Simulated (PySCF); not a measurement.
Bonds: Zr1-S2, Zr1-S11, Zr1-F20, Zr1-F21, Zr1-F22, Zr1-F23, S2-C3, S2-C4, S11-C12, S11-C13. C3 carries H5, H6, H7; C4 carries H8, H9, H10; C12 carries H14, H15, H16; C13 carries H17, H18, H19.

Fast rotation and ring inversion assumed for equivalent nuclei, in vacuum, a single conformation, scalar relativity only through the core potential. PBE0-D3(BJ)/def2-SVP geometry; σ from GIAO-KT2/pcSseg-1 (def2-TZVP on Zr); PySCF 2.14.

References, each an isolated molecule treated in the same way: 13C and 1H against TMS; 33S against CS2; 19F vs CFCl3.

| atoms | nucleus | count | δ (ppm) |
| --- | --- | --- | --- |
| C3/C4/C12/C13 | 13C | 4 | 24.8 |
| H5/H6/H7/H8/H9/H10/H14/H15/H16/H17/H18/H19 | 1H | 12 | ? |
| F20/F21/F22/F23 | 19F | 4 | ? |
| S2/S11 | 33S | 2 | -25 |

Question: Complete the table.

Answer: 
- H5/H6/H7/H8/H9/H10/H14/H15/H16/H17/H18/H19: 2.37 ppm, hydrogen on a carbon bonded to S
- F20/F21/F22/F23: 128.1 ppm, fluorine bonded to Zr

Zr is described by an effective core potential, so it has no shielding of its own here; spin–orbit effects on the atoms bonded to it, which can be large, are absent, and the values of these neighbours are rough. Shifts are as computed, not scaled to solution data. Of 1313 compounds with measured shifts, 239 miss one by over three times the rms of a fit or turn the order of signals round; such compounds aren't used in these exercises. The averaged F atoms aren't alike in the static structure (σ from -4 to 31 ppm); the average presumes fast exchange among these sites. Unscaled 19F shifts against computed CFCl3 carry errors that often reach 10 to 50 ppm.

Run time: the KT2/pcSseg-1 Zr:def2-TZVP NMR shielding run behind this (23 atoms in its input) took 55 s of wall time on 2 threads of Intel Xeon 6975P-C, with a peak memory of 2.3 GiB. The host was shared, so the time is rough.
